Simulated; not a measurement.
The tungsten ion W2+, configuration [Xe] 4f14 5d4. All-electron calculation, Dirac Kohn-Sham, LDA (Slater exchange, VWN5 correlation), spin-unpolarised, spherical densities, finite nucleus; open shells fill j = l - 1/2 first; Fermi nuclear charge, rms radius 5.3658 fm. Program: a radial shooting solver on a logarithmic mesh with Libxc functionals.

Spin-orbit splittings of the eigenvalues, e(l+1/2) - e(l-1/2), with zeta = 2 splitting/(2l+1) and mean radii in bohr:

| shell | occ. | splitting (eV) | zeta (eV) | <r> j=l-1/2 | <r> j=l+1/2 |
|---|---|---|---|---|---|
| 2p | 6 | 1351 | 900.8 | 0.06367 | 0.07163 |
| 3p | 6 | 292.1 | 194.7 | 0.1907 | 0.2054 |
| 3d | 10 | 63.58 | 25.43 | 0.1797 | 0.1843 |
| 4p | 6 | 67.93 | 45.29 | 0.4547 | 0.4882 |
| 4d | 10 | 12.52 | 5.008 | 0.5049 | 0.5164 |
| 4f | 14 | 2.241 | 0.6404 | 0.6030 | 0.6127 |
| 5p | 6 | 9.899 | 6.600 | 1.177 | 1.281 |
| 5d | 4 | 0.8295 | 0.3318 | 1.854 | 1.912 |

Time and hardware: the run behind this took 0.16 s of wall time on one thread (processor not recorded).
